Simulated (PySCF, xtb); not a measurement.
Ga(F)(OH)2(OH2) (FGaH4O3), SMILES O.[OH][Ga]([OH])[F] (of its parts, which are bonded in the computed structure), neutral, multiplicity 1. Other conformers were not sampled.

Harmonic wavenumbers (cm⁻¹) from GFN2-xTB (xtb) at its own minimum, in rising order: 93, 114, 133, 150, 159, 190, 240, 276, 295, 423, 440, 489, 530, 575, 668, 672, 1423, 3478, 3500, 3647, 3665.

Problem. What does PySCF with ωB97X-D3(BJ)/def2-SVP give at its own minimum? (The exact figures need the calculation; the answer reports its results.)

Solution. 98, 130, 166, 186, 224, 228, 274, 340, 354, 621, 650, 688, 722, 746, 804, 827, 1610, 3759, 3857, 3924, 3938. Paired by order, the mean absolute difference is 142 cm⁻¹ and the zero-point energies are 30.3 and 34.5 kcal/mol.
